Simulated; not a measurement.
Results of a calculation; reference values are marked as such.
Species: U+. Configuration: [Rn] 5f3 7s2. Code: a radial shooting solver on a logarithmic mesh with Libxc functionals. Model: Dirac Kohn-Sham, BLYP, spin-unpolarised, spherical densities, finite nucleus; open shells fill j = l - 1/2 first; Fermi nuclear charge, rms radius 5.8571 fm.

Normalised radial functions P(r) = r R(r) (large component), r in bohr:

```
   r/bohr * 6p3/2, o 5f5/2 (the largest magnitude, 0.879, reaches the edge; | marks zero, & curves that meet)
0.0008759                             &
 0.001416                             &
 0.002269                             &
 0.003667                             &
  0.00588                             o*
 0.009426                             o *
  0.01523                             o  *
  0.02442                             o    *
  0.03915                             o   *
  0.06327                             * o
   0.1014                       *     |    o
   0.1639                           * |          o
   0.2628                             |        *   o
   0.4214                           * |o
   0.6809          o     *            |
    1.092  o                          |           *
     1.75          o                  |                         *
    2.828                     o       |            *
    4.535                           o | *
    7.328                             &
    11.75                             &
```

6p3/2: eigenvalue -27.965 eV, 4 radial nodes at r = 0.0623, 0.175, 0.402, 0.914 bohr, <r> = 1.88 bohr, 90 % of the charge inside 2.72 bohr. 5f5/2: eigenvalue -10.584 eV, 1 radial node at r = 0.436 bohr, <r> = 1.45 bohr, 90 % of the charge inside 2.37 bohr.

Run time: the calculation behind this took 0.29 s of wall time on one thread (processor not recorded).
